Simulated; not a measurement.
Input (RPA@PBE/cc-pVTZ):

Input:
```yaml
crystal:
  periodic: [false, false, false]
  atoms:
    - {symbol: N, position_ang: [0.89819675, -0.79076357, -0.08377368]}
    - {symbol: C, position_ang: [-0.28056431, -0.22367917, 0.05090285]}
    - {symbol: O, position_ang: [-0.63522249, 0.98571426, 0.03683495]}
    - {symbol: H, position_ang: [1.57052150, -0.02489384, -0.21783311]}
    - {symbol: H, position_ang: [-1.09273298, -0.98340020, 0.20415215]}
basis:
  gaussian:
    orbitals: cc-pVTZ
hamiltonian:
  xc: pbe
total_charge: -1
magnetization: {spin_polarized: false}
correlation: {method: rpa, electrons: outside_noble_gas}
```

Output:

```
Functional definition: PBE
integrals: 0.08 GiB planned
699 factors; integrals over basis functions are off by at most 1.2e-3 eV
mean field: 0.37 GiB planned
mean field evaluation 1: about -4600.8007 eV, gradient 3.7e1 eV
mean field evaluation 2: about -4600.7948 eV, gradient 3.7e1 eV
mean field evaluation 4: about -4602.4354 eV, gradient 2.3e1 eV
mean field evaluation 8: about -4603.5023 eV, gradient 5.9e-1 eV
mean field evaluation 16: about -4603.5026 eV, gradient 8.4e-5 eV
mean field -4603.50255454 eV, -169.1755985134 hartree, gradient 1.5e-6 eV, S^2 0.000000; 0 other end points of the search recorded, 0 dependent functions left out
3 core orbitals not correlated
reference -4581.20183884 eV, -168.3560623273 hartree; 9, 9 occupied and 106, 106 virtual orbitals, 699 factors
Total energy: -4607.01955729 eV, -169.3048459805 hartree
```
